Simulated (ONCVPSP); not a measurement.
**Transferability test, ONCV potential for Np (Z = 93)**

neptunium (Np), optimised norm-conserving Vanderbilt (ONCV), made with ONCVPSP 4.0.1 (LDA (Perdew-Wang 92), scalar-relativistic). Core [Xe] 4f14 5d10, reference 5f4 6s2 6p6 6d1 7s1.5 7p0.5. Waves: 6s+7s: rc 2.30 bohr, ncon 4, nbas 7, qcut 4.4 1/bohr, 2 projectors; 6p+7p: rc 3.50 bohr, ncon 4, nbas 7, qcut 3.3 1/bohr, 2 projectors; 6d: rc 2.85 bohr, ncon 4, nbas 8, qcut 3.3 1/bohr, 2 projectors, debl 3.9 Ha; 5f: rc 1.10 bohr, ncon 4, nbas 8, qcut 11.2 1/bohr, local. Local part: the f channel. Core correction: Teter function fitted to the true core (icmod 2), fcfact 0.5.

Energies are relative to the spin-unpolarised reference configuration 5f4 6s2 6p6 6d1 7s1.5 7p0.5; without spin polarisation the order of configurations can differ from experiment.

```json
{"valence configuration": "5f4 6s2 6p6 6d1 7s2 7p0", "charge": "0", "ΔE all-electron (eV)": "-1.656", "error AE − PS (meV)": "+0.7"}
{"valence configuration": "5f4 6s2 6p6 6d1 7s1 7p0", "charge": "+1", "ΔE all-electron (eV)": "5.386", "error AE − PS (meV)": "-3.2"}
{"valence configuration": "5f4 6s2 6p6 6d1 7s0 7p0", "charge": "+2", "ΔE all-electron (eV)": "17.936", "error AE − PS (meV)": "-11"}
{"valence configuration": "5f5 6s2 6p6 6d1 7s0 7p0", "charge": "+1", "ΔE all-electron (eV)": "5.947", "error AE − PS (meV)": "-30"}
```

Levels in the configuration 5f4 6s2 6p6 6d1 7s2 7p0:

| level | all-electron (eV) | pseudo (eV) |
| --- | --- | --- |
| 5f | -4.413 | -4.407 |
| 6s | -50.187 | -50.186 |
| 6p | -24.129 | -24.132 |
| 6d | -2.415 | -2.416 |
| 7s | -4.473 | -4.473 |

Note: ghosts flagged at negative energy: s at -179.5 eV, p at -8.1 eV; GHOST(+) flagged for d at 77.2 eV. A true bound ghost makes a file unfit for plane-wave use.

The ONCVPSP run behind this needed 8.6 s on one thread (processor not recorded).
